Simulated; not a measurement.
Gas-phase electronic energies from the program, PBE0-D4/def2-TZVP geometries. CBS: MP2 limit from def2 TZ/QZ plus the TZ coupled-cluster correction, frozen cores. DFT in def2-TZVPP. One conformer a species, not always the lowest.

`BBC` + `O=C=N[Si](F)(Cl)Cl` → `BB(C)Cl` + `O=C=N[SiH](F)Cl`  (redistribution)

`BBC`:

Z-matrix (Å, degrees):
```
C
B 1 1.564
H 1 1.091 2 116.3
H 1 1.100 2 106.4 3 120.0
H 1 1.095 2 111.4 3 -126.3
B 2 1.639 1 128.0 3 -9.5
H 2 1.210 1 116.2 3 172.3
H 6 1.201 2 122.0 1 93.1
H 6 1.201 2 122.4 1 -89.2
```

`O=C=N[Si](F)(Cl)Cl`:

```xyz
7

O     2.153    2.044   -0.445
C     1.337    1.304   -0.090
N     0.499    0.554    0.330
Si   -0.674   -0.635    0.170
F    -1.235   -0.945    1.606
Cl   -2.197    0.007   -0.985
Cl    0.116   -2.329   -0.586
```

`BB(C)Cl`:

```xyz
9

B    -1.617    0.030   -0.234
B    -0.096   -0.054    0.420
C     1.308    0.090   -0.234
Cl   -0.189   -0.426    2.157
H    -2.239    1.055   -0.237
H    -2.171   -0.937   -0.676
H     2.046    0.527    0.443
H     1.658   -0.927   -0.462
H     1.300    0.641   -1.176
```

`O=C=N[SiH](F)Cl`:

Cartesian coordinates in Å:
```
O 2.889 -0.328 0.695
C 1.772 -0.376 0.390
N 0.621 -0.476 0.070
Si -0.956 0.047 -0.220
F -1.221 -0.027 -1.777
Cl -1.186 1.974 0.372
H -1.919 -0.815 0.470
```

Question: Is it downhill or uphill in electronic energy at CCSD(T)/CBS, and by how much? (Best estimate.)

Answer: The calculation gave: Downhill: ΔE = -0.06 eV.

Question: What do these levels give: LDA (SPW92), r2SCANh-D4, r2SCAN0-D4, ωB97M-V, PBE, BLYP, r2SCAN, CAM-B3LYP, MP2/def2-SVP, HF/def2-TZVPP, SCS-MP2/def2-TZVPP, HF/def2-QZVPP? (Estimate.)

Answer: Computed: LDA (SPW92) -0.08, r2SCANh-D4 -0.02, r2SCAN0-D4 -0.02, ωB97M-V -0.02, PBE -0.08, BLYP -0.09, r2SCAN -0.02, CAM-B3LYP -0.06, MP2/def2-SVP -0.23, HF/def2-TZVPP -0.05, SCS-MP2/def2-TZVPP -0.08, HF/def2-QZVPP -0.04 eV.

Question: What do rigid-rotor, harmonic-oscillator terms from PBE0-D4/def2-TZVP frequencies (298.15 K, 1 bar) make of the CCSD(T)/CBS value? (Estimate.)

Answer: The calculation gave: ΔZPE = +0.02 eV, ΔH = -0.05 eV, ΔS = 6 J/(mol·K), ΔG = -0.07 eV. Modes under 50 cm⁻¹ make the entropy rough.

Largest T1 diagnostic among the species: 0.014.

Leaving LDA and LC-ωPBE aside and taking each functional with its dispersion term where it has one, the values, not all of them listed here, spread over 0.11 eV, from B2PLYP to B97M-V. The D4 term adds +0.04 eV with B3LYP and +0.02 eV with PBE0; it sums over pairs of atoms, weighted by their polarisabilities, and B3LYP, whose exchange is more repulsive, gets the larger term. At CCSD(T), def2-SVP lies −0.19 eV from the extrapolated value and def2-TZVPP −0.03 eV.

B3LYP here is the variant with VWN-RPA as its local correlation; programs differ in this.

Wall-clock times of runs on species here (7 to 9 atoms): LC-wPBE/def2-TZVPP single point (2 runs), 1.8 to 3 s each on 2 threads; CCSD(T)/def2-SVP single point (4 runs), 1.1 to 8 s each on 2 to 4 threads; r2SCANh-D4/def2-TZVPP single point (4 runs), 3 to 7.5 s each on 2 to 4 threads; wB97M-V/def2-TZVPP single point (4 runs), 7 to 14 s each on 2 to 4 threads; PBE0-D4/def2-TZVP relaxation (4 runs), 13 to 82 s each on 2 to 4 threads; PBE0-D4/def2-TZVP vibrational analysis (4 runs), 63 s to 2.6 min each on 2 to 4 threads. The processor was Arm Neoverse V1 (where recorded). Some hosts were shared, and the program was a development build.
